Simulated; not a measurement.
Reactions of CH₆GeO, SMILES `O[CH2][GeH3]`.

Isolated molecules relaxed with PBE0-D4/def2-TZVP; ΔE leaves out vibrations. CBS: MP2 limit from def2 TZ/QZ plus the TZ coupled-cluster correction, frozen cores. This one scheme is used for every species. def2 core potentials past Kr. For Ga, Ge, Sb, Te outer-core shells are correlated without core-valence functions, which leaves a few kJ/mol of doubt a bond. Scalar relativity is left out up to krypton. One conformer a species, not always the lowest.

(1) Order these by ΔE at CCSD(T)/CBS, lowest first. (An estimate is asked.)
A. `O[CH2][GeH3]` + `[NH2][Ga]([F])[SH]` → `[NH2][Ga]([F])[GeH3]` + `OCS`
B. `O[CH2][GeH3]` + `BNC=C` → `B[N]([GeH3])C=C` + CH₃OH
C. `O[CH2][GeH3]` + H₂Te → `[GeH3][CH2][TeH]` + H₂O
D. `O[CH2][GeH3]` + `O[SiH2]S` → `O[SiH2][S][GeH3]` + CH₃OH
E. `O[CH2][GeH3]` + `C=C(N)O` → `C=C(N)[O][GeH3]` + CH₃OH
F. `O[CH2][GeH3]` + `[CH3][SbH2]` → `[CH3][SbH][CH2]O` + GeH₄
G. `O[CH2][GeH3]` + `N=[C](O)[GeH2][NH2]` → `N=[C](O)[GeH3]` + `[NH2][GeH2][CH2]O`

Largest T1 diagnostic: 0.014, for `N=[C](O)[GeH3]`.

## Answers

(1) C (-20.1 kcal/mol), D (-17.7 kcal/mol), E (-11.6 kcal/mol), B (-6.5 kcal/mol), G (-1.9 kcal/mol), F (+0.2 kcal/mol), A (+14.2 kcal/mol).

Wall-clock times of runs on species here: PBE0-D4/def2-TZVP vibrational analysis (11 runs), 0.8 s to 2.6 min each. They ran on 2 to 4 threads of various AMD EPYC, Arm Neoverse and Intel Xeon processors (where recorded). Some shared hosts; development build.
